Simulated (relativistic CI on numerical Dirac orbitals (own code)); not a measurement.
# Radial parameters of Hs³⁸⁺

Method of calculation: Dirac-Coulomb-Breit CI, separate exchange-only KLI orbitals for each configuration, model QED (radiative potential, 1s self-energy scaled to tabulated hydrogen-like ionisation energies), unscaled Slater integrals (own radial code, finite nucleus).

Slater integrals F^k, G^k are unscaled and averaged over j, outside the closed core [Kr] 4d10 4f14; ζ comes from projecting the Hamiltonian with its Breit term on Σ l·s of the shell.

- 5s2 5p6 5d2: F^2(5d,5d) = 187590, F^4(5d,5d) = 130170, ζ(5d) = 105790 cm⁻¹; <r>(5d) = 0.5507, <r^2>(5d) = 0.3413 (bohr units).
- 5s2 5p6 5d 5f: ζ(5d) = 105980, F^2(5d,5f) = 180490, F^4(5d,5f) = 123980, G^1(5d,5f) = 221790, G^3(5d,5f) = 143770, G^5(5d,5f) = 105800, ζ(5f) = 19509 cm⁻¹; <r>(5d) = 0.5507, <r^2>(5d) = 0.3414, <r>(5f) = 0.576, <r^2>(5f) = 0.3763 (bohr units).
- 5s2 5p5 5d3: ζ(5p) = 1.061e+06, F^2(5d,5d) = 187670, F^4(5d,5d) = 130220, F^2(5p,5d) = 192920, G^1(5p,5d) = 236900, G^3(5p,5d) = 151850, ζ(5d) = 106130 cm⁻¹; <r>(5p) = 0.5086, <r^2>(5p) = 0.2904, <r>(5d) = 0.5504, <r^2>(5d) = 0.3409 (bohr units).

(1) Give the Racah parameters of the d shell in 5s2 5p6 5d2.

Averages of the first 10 configurations, taken without configuration mixing, which lowers the lowest level and can move excited configurations by several eV; other configurations of the list can lie among them:

| Configuration | Parity | States | Average energy above the lowest level (eV) |
| --- | --- | --- | --- |
| 5s2 5p6 5d2 | even | 45 | 43.5 |
| 5s2 5p6 5d 5f | odd | 140 | 258.9 |
| 5s2 5p5 5d3 | odd | 720 | 286.8 |
| 5s2 5p6 5d 5g | even | 180 | 453.0 |
| 5s2 5p6 5d 6s | even | 20 | 317.0 |
| 5s2 5p5 5d2 5f | even | 3780 | 500.3 |
| 5s 5p6 5d3 | even | 240 | 530.2 |
| 5s2 5p6 5f 6s | odd | 28 | 533.6 |
| 5s2 5p6 5d 6p | odd | 60 | 425.7 |
| 5s2 5p5 5d2 5g | odd | 4860 | 694.6 |

Answers

(1) B = F²/49 − 5F⁴/441 = 2353 cm⁻¹ and C = 35F⁴/441 = 10331 cm⁻¹.

Timing: the calculation behind this took 2.9 s of wall time on one thread of Arm Neoverse N1. The host was shared with other jobs.
